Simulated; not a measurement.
Coupled-cluster run, CH₈O₂Si₂, SMILES `C[SiH](O)O[SiH3]`.

```yaml
crystal:
  periodic: [false, false, false]
  atoms:
    - {symbol: C, position_ang: [0.221044, 1.672665, 0.923642]}
    - {symbol: Si, position_ang: [-0.861653, 0.218079, 0.564037]}
    - {symbol: O, position_ang: [-0.633546, -0.843604, 1.798185]}
    - {symbol: O, position_ang: [-0.475787, -0.460759, -0.874796]}
    - {symbol: Si, position_ang: [0.707549, -1.199524, -1.725347]}
    - {symbol: H, position_ang: [-0.065871, 2.141677, 1.867587]}
    - {symbol: H, position_ang: [0.143492, 2.420425, 0.131003]}
    - {symbol: H, position_ang: [1.266767, 1.364632, 1.003119]}
    - {symbol: H, position_ang: [-2.298228, 0.577501, 0.454609]}
    - {symbol: H, position_ang: [-1.205156, -1.611018, 1.840432]}
    - {symbol: H, position_ang: [2.028914, -0.579978, -1.435791]}
    - {symbol: H, position_ang: [0.405185, -1.057248, -3.170936]}
    - {symbol: H, position_ang: [0.767291, -2.642839, -1.375744]}
basis:
  gaussian: {orbitals: def2-TZVPP}
correlation: {method: ccsd_t}
```

```sh
$ dft run in.yaml --threads 2 --pin off --events-out ev --progress --plain --max-ram 20480MiB --backend cuda --devices 0, --max-vram 18GiB
```

Log, shortened:

```
Functional definition: HF
1678 factors; integrals over basis functions are off by at most 1.0e-3 eV
mean field evaluation 1: about -20957.7261 eV, gradient 5.2e1 eV
mean field evaluation 2: about -20958.0181 eV, gradient 5.3e1 eV
mean field evaluation 4: about -20963.4534 eV, gradient 4.4e0 eV
mean field evaluation 8: about -20963.5322 eV, gradient 2.5e-1 eV
mean field -20963.53243255 eV, -770.3956073037 hartree, gradient 2.6e-6 eV, S^2 0.000000; 0 other end points of the search recorded, 0 dependent functions left out
13 core orbitals not correlated: weight in the atoms' cores, before any rotation towards them, 1.000 or more for the frozen orbitals, at most 0.000 for the correlated occupied ones
reference -20963.53243255 eV, -770.3956073037 hartree; 16, 16 occupied and 260, 260 virtual orbitals, 1678 factors
second order -24.49272648 eV of doubles, -0.00000000 eV of singles
cycle   1  -25.07709101 eV  change   -5.8e-1 eV  update   1.0e-1
cycle   2  -25.68771970 eV  change   -6.1e-1 eV  update   3.0e-2
cycle   3  -25.81725407 eV  change   -1.3e-1 eV  update   1.5e-2
cycle   4  -25.80399314 eV  change    1.3e-2 eV  update   3.0e-3
cycle   5  -25.80367238 eV  change    3.2e-4 eV  update   1.3e-3
cycle   6  -25.80407288 eV  change   -4.0e-4 eV  update   3.3e-4
cycle   7  -25.80388437 eV  change    1.9e-4 eV  update   1.3e-4
cycle   8  -25.80385289 eV  change    3.1e-5 eV  update   3.5e-5
perturbative correction -0.88605055 eV, -0.0325617572 hartree
Total energy: -20990.22233600 eV, -771.3764431642 hartree
```

It took 6.5 s on 2 threads of an AMD EPYC 7R13 on a shared host and a share of an NVIDIA H100 80 GB, with 0.82 GiB of host memory at the peak.

The correlation energy is -26.690 eV, 3.3 % of it from (T); the T1 diagnostic reads 0.0111.
